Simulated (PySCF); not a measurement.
Isomers of C6H7FSi.

All values: CAM-B3LYP/def2-SVPD (PySCF) at GFN2-xTB geometries, gas phase, one conformer each. Core orbitals are frozen in the response; Δα² is half the sum of the squared differences of the principal polarisabilities.

(1) Rank by dipole moment, highest first.
A. `C1C(=CF)C=C[SiH2]C=1`
B. `[CH:1]#[C:2]/[CH:3]=[C:4]([F:5])/[CH:6]=[CH:7]\[SiH3:8]` with C3–C4–C6–C7 180°
C. `C#CC1=C[C@@H](F)[SiH2]C1`
D. `[CH2:1]=[CH:2][C:3]#[C:4][C:5](=[CH2:6])[SiH2:7][F:8]` with C4–C5–Si7–F8 179°
E. `[CH:1]#[C:2]/[CH:3]=[C:4]([F:5])/[CH:6]=[CH:7]/[SiH3:8]` with C3–C4–C6–C7 180°
F. `C#CC1=CC[SiH2][C@@H]1F`

(2) Rank by polarisability anisotropy Δα, lowest first.
A. `[CH2:1]=[CH:2][C:3]#[C:4][C:5](=[CH2:6])[SiH2:7][F:8]` with C4–C5–Si7–F8 179°
B. `[CH:1]#[C:2]/[CH:3]=[C:4]([F:5])/[CH:6]=[CH:7]\[SiH3:8]` with C3–C4–C6–C7 180°
C. `[F:1][CH2:2][SiH2:3][C:4]#[C:5][C:6]1=[CH:7][CH2:8]1` with F1–C2–Si3–C4 178°
D. `[CH2:1]=[CH:2][C:3]1=[CH:4][Si@H:5]([F:6])[CH:7]=[CH:8]1` with C1–C2–C3–C4 179°
E. `C#CC1=CC[SiH2][C@@H]1F`
F. `F[C@]1(C#C[SiH3])C=CC1`

(3) Rank by HOMO–LUMO gap, highest first.
A. `F[C@]1(C#C[SiH3])C=CC1`
B. `C#CC1=C[C@@H](F)[SiH2]C1`
C. `[CH2:1]=[CH:2][Si@@H:3]1[CH:4]=[CH:5][C:6]([F:7])=[CH:8]1` with C1–C2–Si3–C4 93°
D. `[CH2:1]=[CH:2][C:3]1=[CH:4][Si@H:5]([F:6])[CH:7]=[CH:8]1` with C1–C2–C3–C4 179°
E. `FC=C1C=C[SiH2]C=C1`
F. `[CH:1]#[C:2]/[CH:3]=[C:4]([F:5])\[CH:6]=[CH:7]/[SiH3:8]` with C3–C4–C6–C7 180°

## Answers

(1) F (2.53 D), C (2.13 D), D (1.84 D), B (1.68 D), E (1.33 D), A (1.02 D).

(2) F (7.19 Å³), E (8.13 Å³), D (10.10 Å³), A (11.69 Å³), C (12.69 Å³), B (15.60 Å³).

(3) A (9.43 eV), B (8.39 eV), C (7.61 eV), E (7.41 eV), F (6.97 eV), D (6.83 eV).

All values together:

| SMILES | μ (D) | HOMO (eV) | LUMO (eV) | α (Å³) | Δα (Å³) |
| --- | --- | --- | --- | --- | --- |
| C#C/C=C(F)/C=C/[SiH3] | 1.33 | -7.92 | -0.95 | 17.35 | 19.04 |
| C#CC1=C[C@@H](F)[SiH2]C1 | 2.13 | -8.41 | -0.02 | 14.12 | 8.30 |
| C=C[Si@@H]1C=CC(F)=C1 | 1.95 | -8.10 | -0.49 | 13.54 | 4.10 |
| FC[SiH2]C#CC1=CC1 | 2.47 | -8.30 | -0.61 | 15.50 | 12.69 |
| C#C/C=C(F)/C=C\[SiH3] | 1.68 | -7.92 | -1.00 | 16.69 | 15.60 |
| F[C@]1(C#C[SiH3])C=CC1 | 2.15 | -9.06 | 0.38 | 14.06 | 7.19 |
| FC=C1C=C[SiH2]C=C1 | 1.02 | -7.83 | -0.42 | 14.84 | 11.51 |
| C#C/C=C(F)\C=C/[SiH3] | 1.39 | -7.97 | -1.00 | 16.29 | 14.86 |
| C#CC1=CC[SiH2][C@@H]1F | 2.53 | -8.32 | 0.16 | 14.05 | 8.13 |
| C=CC#CC(=C)[SiH2]F | 1.84 | -8.08 | -0.47 | 15.53 | 11.69 |
| C=CC1=C[Si@H](F)C=C1 | 2.20 | -7.91 | -1.09 | 14.07 | 10.10 |

Conformers: `[CH:1]#[C:2]/[CH:3]=[C:4]([F:5])/[CH:6]=[CH:7]/[SiH3:8]` with C3–C4–C6–C7 180°; `[CH2:1]=[CH:2][Si@@H:3]1[CH:4]=[CH:5][C:6]([F:7])=[CH:8]1` with C1–C2–Si3–C4 93°; `[F:1][CH2:2][SiH2:3][C:4]#[C:5][C:6]1=[CH:7][CH2:8]1` with F1–C2–Si3–C4 178°; `[CH:1]#[C:2]/[CH:3]=[C:4]([F:5])/[CH:6]=[CH:7]\[SiH3:8]` with C3–C4–C6–C7 180°; `[CH:1]#[C:2]/[CH:3]=[C:4]([F:5])\[CH:6]=[CH:7]/[SiH3:8]` with C3–C4–C6–C7 180°; `[CH2:1]=[CH:2][C:3]#[C:4][C:5](=[CH2:6])[SiH2:7][F:8]` with C4–C5–Si7–F8 179°; `[CH2:1]=[CH:2][C:3]1=[CH:4][Si@H:5]([F:6])[CH:7]=[CH:8]1` with C1–C2–C3–C4 179°.

Cost: 11 timed runs behind this (TDDFT CAM-B3LYP/def2-SVPD; inputs of 15 atoms) took 61 s to 1.7 min of wall time each (median 87 s), on one thread of Arm Neoverse N1 or Arm Neoverse V1. The hosts were shared with other jobs, which can slow a run.
